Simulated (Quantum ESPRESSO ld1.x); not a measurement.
Md83+, configuration [Ar]. Calculated with ld1.x of Quantum ESPRESSO 7.5: Dirac Kohn-Sham, relativistic LDA (MacDonald-Vosko exchange, VWN5 correlation), spin-unpolarised, spherical densities, point nucleus.

Normalised radial functions P(r) = r R(r) (large component), r in bohr:

r          2p1/2
0.001452  0.4506
0.001802  0.5425
0.002236  0.6565
0.002753  0.7926
0.003417  0.9678
0.00424   1.1854
0.005263  1.4537
0.006531  1.7803
0.008042  2.1541
0.009981  2.6021
0.01239   3.0978
0.01537   3.6103
0.01893   4.0693
0.02349   4.4348
0.02916   4.5948
0.03618   4.4623
0.04491   3.9928
0.05529   3.2556
0.06862   2.3227
0.08517   1.4132
0.1057    0.7055
0.1312    0.2754
0.1615    0.0835
0.2005    0.0167
0.2488    0.0021
0.3088    0.0001
0.3832    0.0000

2p1/2: eigenvalue -34845 eV, 0 radial nodes, <r> = 0.0387 bohr, 90 % of the charge inside 0.0663 bohr.

Timing: the run behind this took 0.63 s (wall time) on one thread of Intel Xeon at 2.6 GHz. The host was shared with other jobs, which can slow a run.
